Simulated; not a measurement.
Reaction (cleavage of the B–Si bond): `B[SiH](C)B[SiH3]` + `OCF` → `FCOB[SiH3]` + `B[SiH2]C`

Calculated with an electronic-structure code (gas phase, PBE0-D4/def2-TZVP geometries, no zero-point term in ΔE). CCSD(T)/CBS is the MP2 limit (def2-TZVPP, def2-QZVPP) plus CCSD(T) − MP2 in def2-TZVPP, frozen cores. One conformer a species, not always the lowest.

```csv
species,CCSD(T)/CBS(def2) energy (Eh)
`B[SiH](C)B[SiH3]`,-671.74305
`OCF`,-214.81254
`FCOB[SiH3]`,-530.50561
`B[SiH2]C`,-356.10068
```

Q: Work out ΔE.

A: ΔE = (-530.50561) + (-356.10068) − (-671.74305) − (-214.81254) = -0.05070 Eh = -133.1 kJ/mol.

Largest T1 diagnostic among the species: 0.015.

The D4 term adds +4.7 kJ/mol with B3LYP and +3.1 kJ/mol with PBE0; it sums over pairs of atoms, weighted by their polarisabilities, and B3LYP, whose exchange is more repulsive, gets the larger term. In def2-TZVPP, CCSD(T) changes the Hartree–Fock value by +18.1 kJ/mol (the triples alone add +2.0 kJ/mol) and MP2 changes it by +14.2 kJ/mol. From PBE to PBE0 (25 % exact exchange), in def2-TZVPP and without D4, ΔE moves by −5.5 kJ/mol.

B3LYP here is the variant with VWN-RPA as its local correlation; programs differ in this.

Wall times of runs on species here (6 to 15 atoms): PBE0-D4/def2-TZVPP single point (4 runs), 0.9 to 3.1 s each; CCSD(T)/def2-TZVPP single point (4 runs), 7.5 s to 8.3 min each. They ran on 2 to 4 threads of various AMD EPYC, Arm Neoverse and Intel Xeon processors (where recorded). Some hosts were shared, and the program was a development build.
